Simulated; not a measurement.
Reactions of C$_{3}$H$_{6}$IN (`CC(=N)CI`).

Isolated molecules relaxed with PBE0-D4/def2-TZVP; ΔE leaves out vibrations. CBS: MP2 limit from def2 TZ/QZ plus the TZ coupled-cluster correction, frozen cores. This one scheme is used for every species, atoms too. Functionals use def2-TZVPP. Open shells (•) are unrestricted, without spin–orbit coupling. Spin–orbit coupling would lower the free atoms: a little for C; strongly for I. def2 core potentials past Kr. For Br, I, Se outer-core shells are correlated without core-valence functions, so the limit isn't a true one: a few kJ/mol of doubt a bond, and 10 to 20 or more in all where bonds break to atoms. Scalar relativity is left out up to krypton. Each species was taken in one conformer, which may not be the lowest.

| reaction | PBE-D4 (kJ/mol) | CCSD/CBS(def2) (kJ/mol) | PBE0-D4 (kJ/mol) |
| --- | --- | --- | --- |
| `CC(=N)CI` + HBr → `CC(=N)CBr` + HI | 12 | 14 | 11 |
| `CC(=N)CI` + H₂Se → `CC(=N)[SeH]` + `CI` | -7 | 5 | 0 |
| `CC(=N)CI` + SiH₄ → `N=C([SiH3])CI` + CH₄ | -11 | -7 | -6 |
| `CC(=N)CI` + HCl → `ClCI` + `CC=N` | 57 | 64 | 62 |
| `CC(=N)CI` → 3 C• + 6 H• + I• + N• | 4292 | 4093 | 4201 |
| `CC(=N)CI` + NH₃ → `CC(=N)N` + `CI` | -18 | -8 | -19 |
| `CC(=N)CI` + `O[SiH2]F` → `F[SiH2]OCI` + `CC=N` | 67 | 77 | 72 |
| `CC(=N)CI` + H₂Se → `CC(=N)C[SeH]` + HI | 2 | 5 | 1 |

Task: Give the CCSD(T)/CBS values in the same order. (An estimate is asked.)

Result: The calculation gave: 16, 4, -9, 65, 4168, -5, 78, 6 kJ/mol.

Largest T1 diagnostic: 0.012, for `CC(=N)N`.

Wall-clock times of runs on species here (2 to 12 atoms): PBE-D4/def2-TZVPP single point (18 runs), 0.25 to 3.6 s each; PBE0-D4/def2-TZVPP single point (18 runs), 0.2 to 4.6 s each; PBE0-D4/def2-TZVP relaxation (18 runs), 0.65 to 64 s each; PBE0-D4/def2-TZVP vibrational analysis (15 runs), 1.5 s to 3.2 min each. They ran on 2 to 4 threads of various AMD EPYC, Arm Neoverse and Intel Xeon processors (where recorded). Some hosts were shared, and the program was a development build.
